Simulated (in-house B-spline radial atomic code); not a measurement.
Configurations of Bh+, with energies counted from [Rn] 5f14 (6d3/2)4 7s2. Method: Dirac-Hartree-Fock, average of each configuration as written, Fermi nucleus of rms radius 5.97332 fm. Calculated with a B-spline radial code for spherical atoms. Energies include first-order Breit, QED and recoil terms.

Occupations are held fixed; configurations that lie above the ionisation limit could autoionise.

| configuration | E - E(ref) (eV) | highest orbital | its <r> (bohr) |
| --- | --- | --- | --- |
| [Rn] 5f14 (6d3/2)2 (6d5/2)2 7s2 | 3.3998 | 6d5/2 | 2.089 |
| [Rn] 5f14 (6d3/2)4 7s1 (9g9/2)1 | 15.707 | 9g9/2 | 55.71 |
| [Rn] 5f14 (6d3/2)2 (6d5/2)2 7s1 (9p3/2)1 | 17.384 | 9p3/2 | 15.01 |
| [Rn] (5f5/2)6 (5f7/2)7 (6d5/2)4 7s2 (10g9/2)1 | 56.588 | 10g9/2 | 69.93 |
| [Xe] 4f14 5d10 5f14 6s2 (6p1/2)1 (6p3/2)4 (6d3/2)3 (6d5/2)2 7s2 | 68.799 | 7s1/2 | 2.728 |

**Question.** Order these further configurations by energy, lowest first.
A. [Rn] 5f14 (6d5/2)3 7s2 (11f7/2)1
B. [Xe] 4f14 (5d3/2)3 (5d5/2)6 5f14 6s2 6p6 (6d5/2)5 7s2
C. [Rn] 5f14 (6d5/2)4 7s2
D. [Rn] (5f5/2)5 (5f7/2)8 (6d3/2)2 (6d5/2)2 7s2 (9p3/2)1
E. [Xe] 4f14 5d10 5f14 6s2 (6p1/2)1 (6p3/2)4 (6d3/2)4 7s2 (10g7/2)1

**Answer.** C (5.9047 eV), A (21.609 eV), D (54.938 eV), E (83.758 eV), B (237.25 eV).

**Question.** How far above the reference does [Rn] (5f5/2)6 (5f7/2)7 (6d3/2)2 (6d5/2)2 7s2 (11f5/2)1 lie?

**Answer.** 52.887 eV; its least bound orbital is 11f5/2 with <r> = 56.42 bohr.

Timing: 12 timed runs behind this needed 1.8 to 8.6 s of wall time each (median 2.7 s), on one thread (processor not recorded).
